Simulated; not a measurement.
A made-up structure of CHFLiSi, doublet:

Li1  (-1.118, -1.946, -0.216)
C2  (0.338, -0.341, 0.555)
F3  (1.318, -0.139, 1.619)
Si4  (-0.573, 0.474, -0.981)
H5  (0.035, 1.952, -0.977)
(Å)

It is relaxed with PBE-D4/def2-SVP and then PBE0-D4/def2-TZVP. Atoms count as bonded within 1.22 times the sum of their covalent radii (H–H: 0.88 Å). The end point is not checked to be a true minimum.

(1) Does its bonding change? (A judgement: the text doesn't fix the answer.)

## Answers

(1) By the calculation: No: no bond forms or breaks.

Where it ends: The first stage lowers the energy by 0.75 eV in 14 steps. It ends as CHFLiSi ([F][C]1[Li][SiH]1):
```
5
angstrom
Li -1.1149 -1.6820 -0.0898
C 0.3885 -0.3455 0.4199
F 1.1659 -0.1182 1.4554
Si -0.3314 0.3354 -1.0349
H -0.1081 1.8103 -0.7506
```

Labels in which every atom is bracketed show which atoms are joined, not bond orders.

For scale, one of the runs: PBE0-D4/def2-TZVP relaxation, 119 basis functions, launched by `dft run in.yaml --threads 2 --pin off --events-out ev --progress --plain --max-ram 4352MiB`. Hardware: 2 CPU threads of an Arm Neoverse V1, shared host. Wall time about 40 s.
